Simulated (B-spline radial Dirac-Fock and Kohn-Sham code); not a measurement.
## How the binding energies of Po⁷²⁺ add up

System: polonium as Po⁷²⁺, [Ne] 3s2; nuclear rms radius 5.5628 fm (A = 209).

The computed values come from a radial B-spline solver: Dirac-Fock energy differences between relaxed states, corrected for Breit and QED terms. No correlation. Energies are counted from the vacuum level.

All terms are in eV, carry their sign (relaxation lowers the binding energy) and add up to the binding energy; ⟨r⟩ is the mean radius of the orbital in the initial state.

```csv
subshell,−ε (Koopmans),relaxation,Gaunt,retardation,self-energy,vacuum polarisation,binding energy,⟨r⟩ (bohr)
K,100509.9,-28.48,-370.86,31.33,-239.21,52.67,99955.4,0.016
L1,23455.8,-4.03,-42.19,2.78,-38.17,7.95,23382.2,0.064
L2,22842.1,-6.39,-72.53,6.45,-2.25,0.67,22768.1,0.052
L3,20307.5,-4.44,-46.26,10.42,-3.69,-0.22,20263.3,0.061
M1,9568.1,-0.26,-11.37,1.27,-10.57,2.15,9549.3,0.155
```

For the deepest level, K (1s), the Breit terms make up -0.340 % of the binding energy, QED -0.187 % and orbital relaxation -0.028 %.

Spin-orbit splittings: 2p 2504.8 eV.

Going to the tabulated ground configuration of the next ion removes an electron from M1 (3s), computed at 9549.3 eV. NIST lists 9550 ± 70 eV as the ionisation energy of this species (theoretical), +0.68 eV from the computed value, within the stated uncertainty.
